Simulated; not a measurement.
C2H5AsSi (`[SiH3][As]1C=C1`). Charge 0, multiplicity 1. Geometry: relaxed with PBE0-D4/def2-TZVP.

```xyz
9

Si   -0.494   -1.499   -0.231
As   -1.180    0.788   -0.422
C     0.638    1.566   -0.400
C     0.184    1.530    0.803
H    -1.574   -2.427   -0.671
H    -0.147   -1.815    1.182
H     0.711   -1.745   -1.071
H     1.471    1.844   -1.026
H     0.391    1.758    1.837
```

Question: What is the dipole moment at r2SCAN/def2-TZVPP? (Best estimate.)

Answer: the program gave: 1.49 D, with components (1.15, 0.83, 0.46) D in this frame, pointing from negative to positive charge.

Question: And with PBE, B3LYP, ωB97M-V? (Estimate.)

Answer: the program gave: PBE 1.39 D, B3LYP 1.32 D, ωB97M-V 1.34 D.

Question: Give the Mulliken charges with r2SCAN, PBE, B3LYP in def2-TZVPP. (Best estimate.)

Answer: Computed: 
| atom | r2SCAN | PBE | B3LYP |
| --- | --- | --- | --- |
| Si1 | 0.17 | 0.09 | 0.16 |
| As2 | 0.08 | 0.08 | 0.08 |
| C3 | -0.14 | -0.14 | -0.18 |
| C4 | -0.14 | -0.14 | -0.18 |
| H5 | -0.07 | -0.05 | -0.07 |
| H6 | -0.07 | -0.05 | -0.07 |
| H7 | -0.07 | -0.05 | -0.07 |
| H8 | 0.12 | 0.13 | 0.15 |
| H9 | 0.12 | 0.13 | 0.15 |

B3LYP here is the variant with VWN-RPA as its local correlation; programs differ in this.

Wall times of runs on this molecule (9 atoms): PBE0-D4/def2-TZVPP single point, 3.9 s; B97M-V/def2-TZVPP single point, 9.5 s; wB97M-V/def2-TZVPP single point, 11 s; PBE0-D4/def2-TZVP relaxation, 19 s; PBE0-D4/def2-TZVP vibrational analysis, 2 min. They ran on 4 threads (processor not recorded). The program was a development build.
